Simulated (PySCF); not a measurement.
Dipole moment and polarisability of Mo(PH3)(CO)5

Mo(PH3)(CO)5, C5H3MoO5P (singlet state).
Geometry (PBE0-D3(BJ)/def2-SVP, Å), atoms numbered from 1 in this order:
```xyz
15
C5H3MoO5P angstrom
Mo     0.0034   -0.0014   -0.4601
P     -0.0107   -0.0033    2.0344
H      1.1467   -0.4086    2.7521
H     -0.9460   -0.8156    2.7302
H     -0.2528    1.2008    2.7489
C      0.0100   -0.0091   -2.4638
O      0.0135   -0.0146   -3.6103
C      2.0467   -0.0076   -0.4543
O      3.1909   -0.0128   -0.4554
C     -2.0397    0.0013   -0.4626
O     -3.1841    0.0013   -0.4713
C      0.0071    2.0416   -0.4657
O      0.0086    3.1859   -0.4697
C     -0.0077   -2.0449   -0.4515
O     -0.0187   -3.1892   -0.4569
```

Level: CAM-B3LYP/def2-SVPD (PySCF), static field, nuclei fixed, core orbitals frozen in the response. The polarisability tensor in these axes (au):

```
x   152.75   0.14  -0.22
y     0.14 152.75  -0.17
z    -0.22  -0.17 152.33
```

**Question.** Give the principal values, the mean and the anisotropy Δα = √{½[(α1 − α2)² + (α2 − α3)² + (α1 − α3)²]}.

**Answer.** Principal values 152.21, 152.62 and 153.00 au; mean 152.61 au = 22.61 Å³ = 25.16 × 10⁻⁴⁰ C²·m²/J; Δα = 0.68 au (0 % of the mean).

**Question.** What is the dipole moment, and where does it point?

**Answer.** (0.00, 0.02, 4.12) D, 4.12 D in size, pointing from the negative to the positive side. Measured along this direction, the outermost atoms are O7 at the negative end and H5, H3 and H4 at the positive end.

**Question.** Molar refractivity from α?

**Answer.** Lorentz–Lorenz: R = (4π/3)N_A α = 2.5225 cm³/(mol·Å³) × 22.61 Å³ = 57.0 cm³/mol, in the limit of long wavelengths.

**Question.** In TDDFT the mean static polarisability is Σ f/ω² over all singlet excitations (ω in hartree). How much of it do the 10 lowest give? Their energies (eV) and oscillator strengths: 3.67, 0.0001; 3.73, 0.0043; 3.73, 0.0042; 3.80, 0.0000; 3.91, 0.0000; 4.06, 0.0001; 4.19, 0.0196; 4.30, 0.0077; 4.31, 0.0088; 4.40, 0.0003.

**Answer.** They add up to 1.96 au, 1.3 % of the 152.61 au; the largest single term is 0.83 au, from the state at 4.19 eV. Terms in order: 0.01, 0.23, 0.22, 0.00, 0.00, 0.01, 0.83, 0.31, 0.35, 0.01 au. Higher excitations give the rest. The strengths listed sum to 0.045.

**Question.** Find the Langevin capture rate constant for H3+ (3.023 u) meeting this molecule (271.877 u), k = 2.342 × 10⁻⁹ cm³/s × √(α in Å³ / reduced mass in u).

**Answer.** The reduced mass is 2.99 u, so k = 6.44 × 10⁻⁹ cm³/s. The formula leaves out the permanent dipole, which adds to the capture rate.

**Question.** Orientational against electronic polarisability at 273 K (dilute gas, rigid molecules)?

**Answer.** In Gaussian units μ²/3kT = 150.19 Å³ against 22.61 Å³, a ratio of 6.64; the Debye molar polarisation (4π/3)N_A(α + μ²/3kT) is 435.9 cm³/mol, leaving out the vibrational part.

Geometry: PBE0-D3(BJ)/def2-SVP; no solvent, vibrations or thermal averaging. Atoms past krypton carry effective core potentials; spin–orbit coupling is left out.

The TDDFT CAM-B3LYP/def2-SVPD run behind this (15 atoms in its input) needed 20 min of wall time on one thread of AMD EPYC, with a peak memory of 1.9 GiB. The host was shared with other jobs, which can slow a run.
